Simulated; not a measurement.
Reactions of C6H14 (`CC(C)C(C)C`).

Program: an electronic-structure code. Geometries: PBE0-D4/def2-TZVP. ΔE: electronic, gas phase. CCSD(T)/CBS adds triple-zeta CCSD(T) − MP2 to the extrapolated MP2 energy (def2 sets, frozen cores). This one scheme is used for every species. Elements past krypton have def2 core potentials. For Ga, In, Sn outer-core shells are correlated without core-valence functions, which leaves a few kJ/mol of doubt a bond. Scalar relativity is left out up to krypton. One conformer a species, not always the lowest.

```tsv
reaction	CCSD(T)/CBS(def2) (eV)
`CC(C)C(C)C` + `NC(N)O` → `COC(N)N` + `CCC(C)C`	0.43
`CC(C)C(C)C` + `O[Si]F` → `CC(C)O[Si]F` + `CCC`	0.31
`CC(C)C(C)C` + `[NH2][InH][Cl]` → `CC(C)[NH][InH][Cl]` + `CCC`	?
`CC(C)C(C)C` + `[NH2][InH][OH]` → `CC(C)[O][InH][NH2]` + `CCC`	0.38
`CC(C)C(C)C` + `[NH2][SnH]([F])[Cl]` → `C[NH][SnH]([F])[Cl]` + `CCC(C)C`	?
`CC(C)C(C)C` + `CCCCCC` → `CCCCC(C)C` + `CCC(C)C`	?
`CC(C)C(C)C` + `[OH][GaH][Cl]` → `CC(C)[O][GaH][Cl]` + `CCC`	0.39
`CC(C)C(C)C` + `CC=N` → `C/C=N/C` + `CCC(C)C`	0.16
`CC(C)C(C)C` + H₂ → `CCC(C)C` + CH₄	-0.69
```

**Question.** Fill in the missing values. (Best estimate.)

**Answer.** The program gave: `CC(C)C(C)C` + `[NH2][InH][Cl]` → `CC(C)[NH][InH][Cl]` + `CCC`: +0.22 eV; `CC(C)C(C)C` + `[NH2][SnH]([F])[Cl]` → `C[NH][SnH]([F])[Cl]` + `CCC(C)C`: +0.44 eV; `CC(C)C(C)C` + `CCCCCC` → `CCCCC(C)C` + `CCC(C)C`: -0.09 eV.

Largest T1 diagnostic: 0.016, for `[NH2][InH][OH]`.

Wall-clock times of runs on species here: PBE0-D4/def2-TZVP vibrational analysis (13 runs), 0.15 s to 2.5 min each. They ran on 2 to 4 threads of various AMD EPYC and Arm Neoverse processors (where recorded), plus one NVIDIA H100 GPU for one of the runs. Some shared hosts and GPUs; development build.
